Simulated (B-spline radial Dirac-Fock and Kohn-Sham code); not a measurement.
Photoelectron lines of Cm³⁺ at 7870 eV

System: the Cm³⁺ ion in the configuration [Rn] 5f7.

Level of theory: independent-particle photoionisation in a Dirac-Hartree-Slater potential with a Latter tail, all multipoles, thresholds from Dirac-Fock ΔSCF; a radial atomic solver. The asymmetry parameter β is from the dipole term alone. Kinetic energies are from the vacuum level. Open shells are spread statistically over j, without multiplet splitting.

The last column is dσ/dΩ = σ/(4π) · [1 + β P₂(cos θ)] at θ = 0° from the polarisation vector of linearly polarised light.

```tsv
subshell	electrons	binding (eV)	kinetic (eV)	σ (kb)	β	dσ/dΩ (kb/sr)
3s	2	6379.8	1490.2	7.71	1.70	1.66
3p1/2	2	5981.2	1888.8	11.7	1.40	2.23
3p3/2	4	4881.2	2988.8	26.7	1.50	5.32
3d3/2	4	4261.4	3608.6	28.1	1.23	5.00
3d5/2	6	4046.5	3823.5	36.4	1.24	6.49
4s	2	1725.9	6144.1	2.68	1.77	0.591
4p1/2	2	1543.3	6326.7	3.55	1.68	0.758
4p3/2	4	1247.8	6622.2	7.11	1.72	1.54
4d3/2	4	958.7	6911.3	5.75	1.42	1.11
4d5/2	6	905.2	6964.8	7.43	1.31	1.37
4f5/2	6	522.7	7347.3	1.56	0.94	0.241
4f7/2	8	508.7	7361.3	1.88	0.90	0.284
5s	2	423.8	7446.2	0.751	1.78	0.166
5p1/2	2	348.7	7521.3	0.919	1.71	0.198
5p3/2	4	276.3	7593.7	1.76	1.76	0.387
5d3/2	4	163.6	7706.4	1.17	1.45	0.228
5d5/2	6	152.7	7717.3	1.49	1.31	0.275
5f5/2	3	35.84	7834.2	0.0927	0.94	0.0143
5f7/2	4	34.45	7835.5	0.109	0.89	0.0164
6s	2	88.94	7781.1	0.159	1.78	0.0352
6p1/2	2	64.35	7805.7	0.167	1.72	0.0361
6p3/2	4	51.56	7818.4	0.291	1.76	0.0641
```

Branching ratios of the spin-orbit partners (statistical value in brackets): 3p 2.29 (2.00), 3d 1.29 (1.50), 4p 2.00 (2.00), 4d 1.29 (1.50), 4f 1.21 (1.33), 5p 1.92 (2.00), 5d 1.28 (1.50), 5f 1.18 (1.33), 6p 1.74 (2.00).

Run: 6.1 s of CPU time on 1 thread of Intel(R) Xeon(R) Platinum 8559C (shared host), peak memory 0.50 GiB.

Values without a named source are computed, but for edge energies of neutral atoms, which are taken from tables.
